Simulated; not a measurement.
The numbers below are computed, except where a source is named.
Pu LVI, configuration [Kr] 4d3.

Code: a radial shooting solver on a logarithmic mesh with Libxc functionals. Model: non-relativistic Kohn-Sham, TPSS, spin-polarised, spherical densities, point nucleus; open shells are filled with parallel spins first (spin-orbit coupling, left out, can overturn this in heavy ions); meta-GGA in the generalised Kohn-Sham scheme; relativity is left out, which matters for an element this heavy.

Energy parts (hartree):
total: -24710.2674
kinetic: 24708.0074
electron-nucleus: -53842.3561
Hartree: 4752.6341
exchange-correlation: -328.5529

Orbitals (lengths in bohr, moments of r in powers of bohr; r(max) is where P^2 peaks):
1s up: occ. 1; eigenvalue (hartree) -3971.437; r(max) 0.01068; <r> 0.01608
1s down: occ. 1; eigenvalue (hartree) -3971.437; r(max) 0.01068; <r> 0.01608
2s up: occ. 1; eigenvalue (hartree) -781.4269; r(max) 0.05771; <r> 0.06719
2s down: occ. 1; eigenvalue (hartree) -781.2314; r(max) 0.05771; <r> 0.06718
2p up: occ. 3; eigenvalue (hartree) -760.0563; r(max) 0.04467; <r> 0.05666
2p down: occ. 3; eigenvalue (hartree) -759.9107; r(max) 0.04466; <r> 0.05665
3s up: occ. 1; eigenvalue (hartree) -274.7571; r(max) 0.1545; <r> 0.1644
3s down: occ. 1; eigenvalue (hartree) -274.6836; r(max) 0.1545; <r> 0.1643
3p up: occ. 3; eigenvalue (hartree) -264.6931; r(max) 0.1446; <r> 0.1557
3p down: occ. 3; eigenvalue (hartree) -264.6094; r(max) 0.1446; <r> 0.1556
3d up: occ. 5; eigenvalue (hartree) -246.3344; r(max) 0.1126; <r> 0.1346
3d down: occ. 5; eigenvalue (hartree) -246.1779; r(max) 0.1126; <r> 0.1346
4s up: occ. 1; eigenvalue (hartree) -133.4008; r(max) 0.3172; <r> 0.3195
4s down: occ. 1; eigenvalue (hartree) -132.9572; r(max) 0.3173; <r> 0.3199
4p up: occ. 3; eigenvalue (hartree) -128.7481; r(max) 0.3116; <r> 0.3146
4p down: occ. 3; eigenvalue (hartree) -128.2946; r(max) 0.3117; <r> 0.3150
4d up: occ. 3; eigenvalue (hartree) -120.5263; r(max) 0.2941; <r> 0.3009
4d down: occ. 0; eigenvalue (hartree) -120.0568; r(max) 0.2941; <r> 0.3012

The highest occupied level is 4d up at -3279.7 eV. The electron density at the nucleus is 6.007e+05 e/bohr^3. For comparison, the ionisation energy in NIST's Atomic Spectra Database is 3366 eV (theoretical). In exact Kohn-Sham theory the highest level is minus the ionisation energy; the functional's error, spin-orbit coupling or QED terms that a run lacks, the filling of open shells and the uncertainty of a tabulated value can all part the two. Summed over all electrons, <r^2> = 1.684 bohr^2, which gives a Langevin (diamagnetic) susceptibility term of -1.33 x 10^-6 cm^3/mol. The density falls to 0.001 e/bohr^3 at r = 0.84 bohr. Spin moment in Bohr magnetons: 3.

Run time: the calculation behind this needed 0.12 s (wall time) on one thread (processor not recorded).
